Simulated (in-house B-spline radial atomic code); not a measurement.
Inner levels of thorium as electrons are removed. A shift is the extra binding of the orbital against the neutral atom ([Rn] 6d2 7s2). The density at the nucleus is averaged over the nuclear charge. Computed with an all-electron radial atomic-structure program (B-spline basis): Dirac-Hartree-Fock, average of the configuration, finite nuclei.

```tsv
ion	configuration	shift of 3p1/2 (eV)	shift of 1s1/2 (eV)	shift of 2p1/2 (eV)	radius of 3p1/2 (bohr)	radius of 1s1/2 (bohr)	radius of 2p1/2 (bohr)	Σ<r²> (bohr²)	change of density at nucleus (bohr⁻³)
Th60+	[Ar] 3d10 4s2	3401.27	3667.14	3603.12	0.14013	0.014102	0.047409	0.65766	6726.54
Th61+	[Ar] 3d10 4s1	3500.38	3788.81	3716.1	0.13999	0.014101	0.047397	0.55756	-18565.2
Th62+	[Ar] 3d10	3600.13	3911.52	3829.96	0.13984	0.014101	0.047386	0.45893	-44344.5
Th63+	[Ar] 3d9	3759.26	4124.49	4037.92	0.13926	0.014101	0.047357	0.43256	-42284.2
Th64+	[Ar] 3d8	3919.75	4339.93	4248.11	0.13868	0.014101	0.047328	0.40684	-40188.9
Th65+	[Ar] 3d7	4081.59	4557.84	4460.55	0.13811	0.014101	0.047299	0.38174	-38058.7
Th66+	[Ar] 3d6	4244.78	4778.22	4675.21	0.13753	0.014101	0.047268	0.35723	-35893.6
Th67+	[Ar] 3d5	?	?	?	?	?	?	?	?
Th68+	[Ar] 3d4	4575.2	5226.41	5111.23	0.13639	0.014101	0.047205	0.30995	-31457.9
Th69+	[Ar] 3d3	4742.43	5454.22	5332.58	0.13582	0.014101	0.047172	0.28714	-29186.9
Th70+	[Ar] 3d2	4911	5684.52	5556.15	0.13526	0.014102	0.047139	0.26487	-26880.7
Th71+	[Ar] 3d1	5080.93	5917.29	5781.94	0.13469	0.014102	0.047104	0.24311	-24539.1
Th72+	[Ne] 3s2 3p6	?	?	?	?	?	?	?	?
Th73+	[Ne] 3s2 3p5	5418.34	6405.87	6229.63	0.1336	0.0141	0.047063	0.19641	-22380
Th74+	[Ne] 3s2 3p4	?	?	?	?	?	?	?	?
Th75+	[Ne] 3s2 3p3	5753.72	6918.95	6673.89	0.1326	0.014096	0.04698	0.14671	-22889.7
```

(1) Fill in the row of Th67+.

(2) Fill in the row of Th72+.

(3) Fill in the row of Th74+.

Results:

(1) shift of 3p1/2 (eV): 4409.32; shift of 1s1/2 (eV): 5001.07; shift of 2p1/2 (eV): 4892.11; radius of 3p1/2 (bohr): 0.13696; radius of 1s1/2 (bohr): 0.014101; radius of 2p1/2 (bohr): 0.047237; Σ<r²> (bohr²): 0.33331; change of density at nucleus (bohr⁻³): -33693.4.

(2) shift of 3p1/2 (eV): 5252.19; shift of 1s1/2 (eV): 6152.56; shift of 2p1/2 (eV): 6009.94; radius of 3p1/2 (bohr): 0.13413; radius of 1s1/2 (bohr): 0.014102; radius of 2p1/2 (bohr): 0.04707; Σ<r²> (bohr²): 0.22186; change of density at nucleus (bohr⁻³): -22161.7.

(3) shift of 3p1/2 (eV): 5585.51; shift of 1s1/2 (eV): 6661.34; shift of 2p1/2 (eV): 6450.95; radius of 3p1/2 (bohr): 0.1331; radius of 1s1/2 (bohr): 0.014098; radius of 2p1/2 (bohr): 0.047022; Σ<r²> (bohr²): 0.17136; change of density at nucleus (bohr⁻³): -22622.7.

Time and hardware: 17 timed runs behind this needed 0.37 to 2 s of wall time each (median 0.58 s), on one thread (processor not recorded).
